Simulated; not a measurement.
A set of 12 reactions (group exchange), with CCSD(T)/CBS values in kJ/mol:

```
                                                                    reaction     ΔE
   `N[SiH](F)[SiH2]O` + `[SiH3]C1CCC1` → `N[SiH](F)[SiH2][SiH3]` + `OC1CCC1`  127.1
                                 `BC1OC1=C` + `BC=C` → `B/C=C/B` + `C=C1CO1`    5.7
                  `[NH2][AlH][BH]F` + `CC(O)=S` → `F[BH][AlH2]` + `NCC(O)=S`  183.8
                 `C[SiH2]/C(Cl)=C\F` + `CBNC` → `CBN[SiH2]C` + `C/C(Cl)=C/F`  -84.8
                      `CCCCC` + `F[SiH2][SiH3]` → `CC[SiH](F)[SiH3]` + `CCC`  -40.6
                        `BN(C)C` + `C#[C][AlH2]` → `C#[C][AlH][CH3]` + `BNC`  -67.8
              `[SiH3][GeH2][GaH2]` + `C=O` → `O=[CH][GeH2][SiH3]` + `[GaH3]`   72.4
                      `N=C(N)[Se][SiH3]` + `BO` → `N=C(N)BO` + `[SiH3][SeH]`  -35.0
                     `N[SiH2]S[SiH3]` + `CSCS` → `CSC([SiH3])S` + `N[SiH2]S`   73.1
                          `CS[SiH2][SiH2]S` + CH₄ → `C[SiH2][SiH2]S` + CH₃SH   70.2
                           `C=CB(C)BCl` + `C=CC=N` → `C=CBCl` + `C=CB(C)C=N`  -63.1
`[SiH3][O][Al]([SH])[Cl]` + `CC(C)Br` → `[SiH3][O][Al]([Cl])[Br]` + `CC(C)S`  -39.4
```

Computed with an electronic-structure code on PBE0-D4/def2-TZVP structures; ΔE is electronic, products minus reactants. CCSD(T)/CBS is the MP2 limit (def2-TZVPP, def2-QZVPP) plus CCSD(T) − MP2 in def2-TZVPP, frozen cores. This one scheme is used for every species. Double bonds are as drawn, so ΔE can hold a change between cis and trans. DFT in def2-TZVPP. B3LYP here is the variant with VWN-RPA as its local correlation; programs differ in this. For Br, Ga, Ge, Se outer-core shells are correlated without core-valence functions, which leaves a few kJ/mol of doubt a bond. Scalar relativity is left out up to krypton. Each species was taken in one conformer, which may not be the lowest.

Give the mean, mean absolute and largest difference (level minus CCSD(T)/CBS, kJ/mol) for: ωB97X-V, ωB97M-V, B2PLYP, r2SCAN, PBE0, B3LYP, HF/def2-TZVPP, MP2/def2-TZVPP, SCS-MP2/def2-TZVPP, CCSD/def2-TZVPP, CCSD(T)/def2-TZVPP, HF/def2-QZVPP, MP2/def2-QZVPP, CCSD/CBS(def2). (Estimate.)

Computed: 
```json
{"level": "ωB97X-V", "mean": "-1.8", "mean absolute": "3.7", "largest": "-8.8"}
{"level": "ωB97M-V", "mean": "-1.6", "mean absolute": "2.4", "largest": "-7.1"}
{"level": "B2PLYP", "mean": "-0.6", "mean absolute": "2.2", "largest": "-5.9"}
{"level": "r2SCAN", "mean": "-0.7", "mean absolute": "4.3", "largest": "-11.1"}
{"level": "PBE0", "mean": "-2.2", "mean absolute": "5.4", "largest": "-20.7"}
{"level": "B3LYP", "mean": "-2.0", "mean absolute": "4.5", "largest": "-11.5"}
{"level": "HF/def2-TZVPP", "mean": "-4.0", "mean absolute": "7.5", "largest": "-20.2"}
{"level": "MP2/def2-TZVPP", "mean": "1.9", "mean absolute": "3.2", "largest": "11.1"}
{"level": "SCS-MP2/def2-TZVPP", "mean": "0.8", "mean absolute": "3.0", "largest": "9.9"}
{"level": "CCSD/def2-TZVPP", "mean": "-1.5", "mean absolute": "2.3", "largest": "-9.5"}
{"level": "CCSD(T)/def2-TZVPP", "mean": "-0.6", "mean absolute": "2.1", "largest": "-4.7"}
{"level": "HF/def2-QZVPP", "mean": "-4.2", "mean absolute": "7.9", "largest": "-21.1"}
{"level": "MP2/def2-QZVPP", "mean": "2.1", "mean absolute": "3.9", "largest": "13.6"}
{"level": "CCSD/CBS(def2)", "mean": "-0.9", "mean absolute": "1.6", "largest": "-5.0"}
```

The largest T1 diagnostic in the set is 0.017, for `CC(O)=S` (customary mark 0.02).

CCSD(T)/CBS is a level of theory with its own doubt, and the functionals carry their triple-zeta basis error, so these figures describe this set and don't rank the functionals.

Wall-clock times of runs on species here (4 to 17 atoms): PBE0-D4/def2-TZVPP single point (48 runs), 0.25 to 14 s each on 2 to 4 threads, plus one NVIDIA H100 GPU for 2 of the runs; B97M-V/def2-TZVPP single point (37 runs), 0.9 to 20 s each on 2 to 4 threads, plus one NVIDIA H100 GPU for one of the runs; wB97M-V/def2-TZVPP single point (48 runs), 0.9 to 39 s each on 2 to 4 threads, plus one NVIDIA H100 GPU for 2 of the runs; PBE0-D4/def2-TZVP relaxation (48 runs), 0.85 s to 3.5 min each on 2 to 4 threads, plus one NVIDIA H100 GPU for 5 of the runs; MP2/def2-QZVPP single point (40 runs), 4.6 to 88 s each on 2 to 4 threads, plus one NVIDIA H100 GPU for 3 of the runs; PBE0-D4/def2-TZVP vibrational analysis (36 runs), 1.7 s to 5.5 min each on 2 to 4 threads, plus one NVIDIA H100 GPU for one of the runs. They ran on various AMD EPYC, Arm Neoverse and Intel Xeon processors (where recorded). Some hosts and some GPUs were shared, so the times are rough. The program was a development build.
